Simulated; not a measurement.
Input (RI-MP2/cc-pVTZ): A basis named .json is the Basis Set Exchange file of that set.

Input:
```yaml
crystal:
  periodic: [false, false, false]
  atoms:
    - {symbol: C, position_ang: [1.58127501, -0.59400284, -0.55015376]}
    - {symbol: C, position_ang: [0.84204229, 0.27288941, 0.17360442]}
    - {symbol: C, position_ang: [-0.57247051, 0.59247619, -0.21688990]}
    - {symbol: O, position_ang: [-1.52558098, -0.31873362, 0.40883161]}
    - {symbol: H, position_ang: [2.55341308, -0.76711291, -0.03601969]}
    - {symbol: H, position_ang: [1.14172926, 0.73889377, 1.13210057]}
    - {symbol: H, position_ang: [-0.66889557, 0.50859802, -1.30628459]}
    - {symbol: H, position_ang: [-0.89138258, 1.59414008, 0.09864707]}
    - {symbol: H, position_ang: [-1.03529703, -1.15282642, 0.40153930]}
basis:
  gaussian:
    orbitals: cc-pVTZ
    fitting: {mean_field: def2-universal-jkfit, correlation: cc-pVTZ-RIFIT.json}
total_charge: -1
magnetization: {spin_polarized: false}
correlation: {method: mp2, electrons: outside_noble_gas}
```

End of the output:

```
WARN dft: RAYON_NUM_THREADS=4 ignored (pool sized by the plan → 4); use --threads N
Functional definition: HF
integrals: 0.14 GiB planned
392 factors; integrals over basis functions are off by at most 9.7e-1 eV
mean field: 0.37 GiB planned
mean field evaluation 1: about -5203.5479 eV, gradient 3.0e1 eV
mean field evaluation 2: about -5205.7540 eV, gradient 1.5e1 eV
mean field evaluation 4: about -5206.3497 eV, gradient 1.1e0 eV
mean field evaluation 8: about -5206.3571 eV, gradient 2.1e-6 eV
mean field -5206.35709332 eV, -191.3300941841 hartree, gradient 2.1e-6 eV, S^2 0.000000; 0 other end points of the search recorded, 0 dependent functions left out
4 core orbitals not correlated
474 factors; their error is unknown
reference -5206.35709332 eV, -191.3300941841 hartree; 12, 12 occupied and 174, 174 virtual orbitals, 474 factors
second order -20.47763817 eV of doubles, -0.00000000 eV of singles
Total energy: -5226.83473150 eV, -192.0826335067 hartree
```
